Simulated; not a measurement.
[closo-1-(CN)B8H7]2- (CH7B8N²⁻), relaxed as a singlet with RKS PBE0-D4/def2-SVPD, starting from the GFN2-xTB geometry. Force threshold 0.02 eV/Å.

A multiply charged anion in the gas phase is held together partly by the finite basis. The highest occupied level of the charge -2 singlet lies above zero (up to 2.48 eV). The electron is either unbound and held by the finite basis, or the level is raised by self-interaction error.

Start:

```xyz
17

B    -0.764    0.415    0.923
B     0.519   -0.534    1.241
B    -0.017   -0.773   -1.536
B     0.912    0.542   -1.355
B    -0.620   -1.130   -0.019
B     0.844    0.943    0.264
B    -0.772    0.646   -0.739
B     1.234   -0.840   -0.239
C    -1.745    0.969    1.897
N    -2.521    1.399    2.672
H     0.906   -0.955    2.326
H    -0.251   -1.433   -2.552
H     1.575    1.152   -2.198
H    -1.365   -2.086    0.199
H     1.450    1.900    0.745
H    -1.632    1.328   -1.293
H     2.246   -1.542   -0.337
```

Problem. Estimate the energy that the relaxation releases and the steps that it takes.

Solution. 11.3 kJ/mol, in 6 steps; 31 s on 4 threads of INTEL XEON PLATINUM 8581C on a shared host. No frequencies were taken in this run, so the end may be a saddle point.

Problem. Does the start keep its bonding and symmetry?

Solution. By distances, no bond broke or formed. The bond that changes most is B1–C9, from 1.49 to 1.54 Å (atoms count from 1). Point group Cs at the start, Cs at the end, both within 0.05 Å.

Problem. Predict the relaxed structure.

Solution. 
```xyz
17

B    -0.750    0.397    0.958
B     0.526   -0.546    1.276
B    -0.001   -0.780   -1.581
B     0.927    0.537   -1.400
B    -0.616   -1.120   -0.015
B     0.831    0.934    0.267
B    -0.751    0.631   -0.741
B     1.234   -0.834   -0.259
C    -1.784    0.992    1.929
N    -2.566    1.441    2.674
H     0.936   -0.980    2.333
H    -0.262   -1.458   -2.559
H     1.593    1.173   -2.198
H    -1.360   -2.073    0.151
H     1.441    1.900    0.697
H    -1.635    1.321   -1.223
H     2.236   -1.534   -0.308
```
Bond lengths: 18 × B–B 1.62 to 1.90 Å; 1 × C–N 1.17 Å; 1 × B–C 1.54 Å; 7 × B–H 1.21 to 1.22 Å.

Hardware: 4 threads of Intel Xeon Platinum 8581C. The machine was shared with other jobs. The program was a development build.
